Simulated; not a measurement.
Reactions of `C[CH](C)[Al]([OH])[OH]`.

Gas-phase electronic energies from the program, PBE0-D4/def2-TZVP geometries. CBS: MP2 limit from def2 TZ/QZ plus the TZ coupled-cluster correction, frozen cores. This one scheme is used for every species, atoms too. For atomizations the MP2-based limit and the directly extrapolated one differ by several kJ/mol either way, and by 10 to 25 for some Ge, Se and Sn compounds, so smaller differences from it don't rank the levels. Functionals use def2-TZVPP. Open shells (•) are unrestricted, without spin–orbit coupling. Spin–orbit coupling would lower the free atoms: a little for Al, C, O. def2 core potentials past Kr. For Ge, Sn, Te outer-core shells are correlated without core-valence functions, so the limit isn't a true one: a few kJ/mol of doubt a bond, and 10 to 20 or more in all where bonds break to atoms. Scalar relativity is left out up to krypton. One conformer a species, not always the lowest.

```tsv
reaction	PBE0-D4 (kJ/mol)	HF/CBS(def2) (kJ/mol)	CCSD(T)/CBS(def2) (kJ/mol)
`C[CH](C)[Al]([OH])[OH]` + CH₃OH → `C[O][Al]([OH])[OH]` + `CCC`	-146	-179	-153
`C[CH](C)[Al]([OH])[OH]` + `CNC` → `C[CH](C)[Al]([OH])[N](C)C` + H₂O	51	75	51
`C[CH](C)[Al]([OH])[OH]` → Al• + 3 C• + 9 H• + 2 O•	5861	4347	5892
`C[CH](C)[Al]([OH])[OH]` + CH₃NH₂ → `C[NH][Al]([OH])[OH]` + `CCC`	-101	-124	-107
`C[CH](C)[Al]([OH])[OH]` + `CC(C)[O][Ge][OH]` → `CC(C)[O][Ge][O]C(C)C` + `[OH][AlH][OH]`	40	22	36
`C[CH](C)[Al]([OH])[OH]` + `B[TeH]` → `CB[TeH]` + `C[CH2][Al]([OH])[OH]`	-62	-61	-59
`C[CH](C)[Al]([OH])[OH]` + H₂ → `[OH][AlH][OH]` + `CCC`	-42	-77	-42
`C[CH](C)[Al]([OH])[OH]` + `[SiH3]CC=S` → `C[SiH2]CC=S` + `C[CH2][Al]([OH])[OH]`	-57	-55	-56
`C[CH](C)[Al]([OH])[OH]` → `[OH][AlH][OH]` + `C=CC`	128	74	113
`C[CH](C)[Al]([OH])[OH]` + `[CH3][SnH]([OH])[SH]` → `C[O][SnH]([CH3])[SH]` + `C[CH2][Al]([OH])[OH]`	46	35	47
```

Largest T1 diagnostic: 0.018, for Al•.

Wall times of runs on species here (2 to 23 atoms): PBE0-D4/def2-TZVPP single point (21 runs), 0.05 to 7.5 s each on 2 to 4 threads, plus one NVIDIA H100 GPU for 4 of the runs; PBE0-D4/def2-TZVP vibrational analysis (16 runs), 0.15 s to 3.4 min each on 2 to 4 threads. They ran on various AMD EPYC, Arm Neoverse and Intel Xeon processors (where recorded). Some hosts and some GPUs were shared, so the times are rough. The program was a development build.
